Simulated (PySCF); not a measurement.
Someone meant to run PySCF with HF/6-31G on C4H8O, charge -1, doublet, at a GFN2-xTB geometry (a state made from the parent by changing its charge; the spin is typed, not shown lowest).

The PySCF input:
```python
from pyscf import gto, scf

mol = gto.M(
    atom='''
C     1.78961599    0.60736958   -0.17748394
C     0.83687665   -0.34322829    0.59332128
C    -0.58541582   -0.38553588    0.07362693
C    -1.39502047    0.86673936    0.36964007
O    -0.89798397   -1.15020039   -0.94666593
H     2.81531475    0.56084048    0.20651815
H     1.43981338    1.63570368   -0.09572943
H     1.79655170    0.32960226   -1.22911063
H     1.25994249   -1.35235154    0.53257493
H     0.84422670   -0.03288688    1.65148385
H    -1.07546360    1.76392033   -0.20111875
H    -1.32979246    1.13260053    1.43395894
H    -2.44305919    0.69210567    0.12012437
''',
    basis='6-31g',
    spin=1,
    verbose=4,
)

mf = scf.UHF(mol)
mf.kernel()
```

Output, abridged:

```
Traceback (most recent call last):
  File "input.py", line 3, in <module>
  File "site-packages/pyscf/gto/mole.py", line 119, in M
  File "site-packages/pyscf/gto/mole.py", line 2604, in build
  File "site-packages/pyscf/gto/mole.py", line 2392, in nelec
RuntimeError: Electron number 40 and spin 1 are not consistent
Note mol.spin = 2S = Nalpha - Nbeta, not 2S+1
```

Q: What went wrong, and how is it mended?

A: The charge was left out. The program stops before any SCF cycle: `RuntimeError: Electron number 40 and spin 1 are not consistent`. Mend: charge=-1.
```diff
     basis='6-31g',
+    charge=-1,
     spin=1,
```
The mended run converges to -230.81323 Eh.
